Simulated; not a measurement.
The numbers below are computed, except where a source is named.
Species: Pm I. Configuration: [Xe] 4f5 6s2.

Code: a radial shooting solver on a logarithmic mesh with Libxc functionals. Model: scalar-relativistic Kohn-Sham, SCAN, spin-unpolarised, spherical densities, finite nucleus; meta-GGA in the generalised Kohn-Sham scheme; Fermi nuclear charge, rms radius 4.962 fm.

Energy parts (eV):
total: -272701.38
kinetic: 290848.49
electron-nucleus: -663008.25
Hartree: 105708.17
exchange-correlation: -6249.78

Orbitals (lengths in bohr, moments of r in powers of bohr; <r^-3> diverges for s and p1/2; r(90%) holds 90 % of the orbital's charge):
orbital  occ.  eigenvalue (eV)      <r^2>  r(90%)      <r^4>  <r^-3>
1s          2        -45088.11  0.0007319  0.0419  1.419e-06       -
2s          2        -7352.034    0.01155   0.153  0.0002294       -
2p          6        -6561.529   0.009262   0.142  0.0001698    9580
3s          2        -1612.349    0.07726   0.381   0.009029       -
3p          6        -1362.232    0.07745   0.387   0.009471    1971
3d         10        -1019.993    0.06570   0.369   0.007732   267.4
4s          2        -324.2276     0.3965   0.851     0.2285       -
4p          6        -241.7104     0.4480   0.913     0.3005   427.4
4d         10        -124.9877     0.5508    1.04     0.4966   48.22
5s          2         -43.0283      2.339    2.08      8.151       -
5p          6         -23.3119      3.258    2.49      16.78   56.61
6s          2          -3.6541      21.92    6.47      746.7       -
4f          5          -1.8684      1.631    1.90      11.47   5.463

The highest occupied level is 4f at -1.868 eV. The density falls to 0.001 e/bohr^3 at r = 5.35 bohr.

Run time: the run behind this took 0.49 s on one thread (processor not recorded).
